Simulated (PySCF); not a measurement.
C2H3N, SMILES [N+](C)#[C-]. Heavy atoms are numbered as in [CH3:1][N+:2]#[C-:3]. Hydrogens are named by the atom that carries them.

Coordinates come from a PBE0-D3(BJ)/def2-TZVP optimisation.

Computed with CAM-B3LYP/def2-TZVPD (PySCF).

Mulliken values depend strongly on the basis, most of all with diffuse functions as here. ESP charges are fitted to the potential on shells at 1.4 to 2.0 van der Waals radii. Atomic charges (e), one atom of each kind:

| atom | ESP fit | meta-Löwdin | Mulliken | IAO |
|---|---|---|---|---|
| C1 (CH3) | -0.62 | -0.23 | -0.60 | ___ |
| N2 | 0.48 | -0.07 | 0.07 | ___ |
| C3 | -0.48 | -0.13 | -0.29 | ___ |
| H on C1 | 0.21 | 0.14 | 0.27 | ___ |

Some entries are withheld; supply them. (Estimate from the structure and the level; the computed values follow.)


- C1 (CH3), IAO: -0.31
- N2, IAO: -0.12
- C3, IAO: -0.10
- H on C1, IAO: 0.18
